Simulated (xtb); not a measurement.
F6In2, singlet, geometry from GFN2-xTB (such geometries of metal compounds can be far from the true shape); xtb with GFN2-xTB.

Here is a job for xtb.
```
$ xtb mol.xyz --gfn 2 --etemp 10000 --json

# file mol.xyz
8

In     1.74099169    -0.01457952    -0.01075357
In    -1.74099169     0.01457952     0.01075357
F      0.01100929     1.31810804    -0.00467725
F      2.57153792     0.70450355     1.59715992
F      2.53945477    -0.74730434    -1.62872896
F     -0.01100929    -1.31810804     0.00467725
F     -2.55148641    -0.69320596     1.63384055
F     -2.55950628     0.73600675    -1.60227151
```

The log (banner, timings and long lists left out):

```
   ID    Z sym.   atoms
    1   49 In     1, 2
    2    9 F      3-8

           -------------------------------------------------
          |                Calculation Setup                |
           -------------------------------------------------

molecular fragmentation (1/2 indicates fragments):
11111112
# atoms in fragment 1/2:     7     1
 fragment masses (1/2) :      324.63       19.00
CMA distance (Bohr)    :   6.217
constraining FC (au)   :  0.0500

           -------------------------------------------------
          |                 G F N 2 - x T B                 |
           -------------------------------------------------

          ...................................................
          :                      SETUP                      :
          :.................................................:
          :  # basis functions                  44          :
          :  # atomic orbitals                  42          :
          :  # shells                           18          :
          :  # electrons                        48          :
          :  max. iterations                   250          :
          :  Hamiltonian                  GFN2-xTB          :
          :  restarted?                      false          :
          :  GBSA solvation                  false          :
          :  PC potential                    false          :
          :  electronic temp.        10000.0000000     K    :
          :  accuracy                    1.0000000          :
          :  -> integral cutoff          0.2500000E+02      :
          :  -> integral neglect         0.1000000E-07      :
          :  -> SCF convergence          0.1000000E-05 Eh   :
          :  -> wf. convergence          0.1000000E-03 e    :
          :  Broyden damping             0.4000000          :
          :  net charge                          0          :
          :  unpaired electrons                  0          :
          ...................................................

 iter      E             dE          RMSdq      gap      omega  full diag
   1    -31.0461295 -0.310461E+02  0.216E+01    2.41       0.0  T
   2    -31.0779857 -0.318562E-01  0.661E+00    3.03       1.0  T
   3    -31.0615988  0.163869E-01  0.899E+00    2.59       1.0  T
   4    -31.1342205 -0.726217E-01  0.120E+00    3.30       1.0  T
   5    -31.1374743 -0.325379E-02  0.417E-01    3.20       1.0  T
   6    -31.1375964 -0.122085E-03  0.684E-02    3.18       1.0  T
[...]
         :: total energy             -31.129531608236 Eh    ::
[...]
     1  49 In       3.085     0.553   258.710    30.348
     2  49 In       3.085     0.553   258.710    30.348
     3   9 F        1.301    -0.210    11.329     3.977
     4   9 F        0.688    -0.171    10.957     3.908
     5   9 F        0.688    -0.171    10.957     3.908
     6   9 F        1.301    -0.210    11.329     3.977
     7   9 F        0.688    -0.171    10.957     3.908
     8   9 F        0.688    -0.171    10.957     3.908

 Mol. C6AA /au·bohr⁶  :       2616.784700
 Mol. C8AA /au·bohr⁸  :     219363.399378
 Mol. α(0) /au        :         84.282818

Wiberg/Mayer (AO) data.
largest (>0.10) Wiberg bond orders for each atom

 ---------------------------------------------------------------------------
     #   Z sym  total        # sym  WBO       # sym  WBO       # sym  WBO
 ---------------------------------------------------------------------------
     1  49 In   2.333 --     4 F    0.759     5 F    0.759     3 F    0.418
                             6 F    0.418
     2  49 In   2.333 --     8 F    0.759     7 F    0.759     3 F    0.418
                             6 F    0.418
     3   9 F    0.976 --     1 In   0.418     2 In   0.418
     4   9 F    0.854 --     1 In   0.759
     5   9 F    0.854 --     1 In   0.759
     6   9 F    0.976 --     1 In   0.418     2 In   0.418
     7   9 F    0.854 --     2 In   0.759
     8   9 F    0.854 --     2 In   0.759
 ---------------------------------------------------------------------------

Topologies differ in total number of bonds
Writing topology from bond orders to xtbtopo.mol

molecular dipole:
                 x           y           z       tot (Debye)
 q only:       -0.000       0.000      -0.000
   full:       -0.000       0.000      -0.000       0.000
molecular quadrupole (traceless):
                xx          xy          yy          xz          yz          zz
 q only:        1.116       0.002       1.324      -0.022      -0.013      -2.439
  q+dip:       -3.034       0.060       4.127       0.012      -0.019      -1.093
   full:        1.132       0.022       3.728      -0.037      -0.030      -4.860

           -------------------------------------------------
          | TOTAL ENERGY              -31.129531608236 Eh   |
          | GRADIENT NORM               0.065195244202 Eh/α |
          | HOMO-LUMO GAP               3.176530480857 eV   |
           -------------------------------------------------

normal termination of xtb
```
